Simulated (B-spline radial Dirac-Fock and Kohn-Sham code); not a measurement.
In the model described below, an M1 (3s) vacancy in the Es atom, configuration [Rn] 5f11 7s2, lives for 0.032 fs, which corresponds to a natural width of 20.4 eV. Out of 1000 such holes, about 9.0 decay by emitting a photon, 901 by a Coster-Kronig transition that moves the hole within the M shell, and the rest by ordinary Auger emission. The strongest X-ray line is M1-N2 at 5295.1 eV, with 40 % of the radiative rate. The strongest electron group is M1-M3N7 (its energy is left out as unreliable), with 25 % of the non-radiative rate. The Coster-Kronig yields by final subshell (the deeper hole where both stay in the shell) are M2 0.076, M3 0.601, M4 0.098, M5 0.127. Independent-particle models tend to overestimate Coster-Kronig rates.

These are calculated numbers from a B-spline atomic structure program; the model is a relativistic independent-particle model: LDA orbitals of the hole state, radiative multipoles to third order, Auger rates from the Coulomb interaction with a continuum orbital, Dirac-Fock energies.
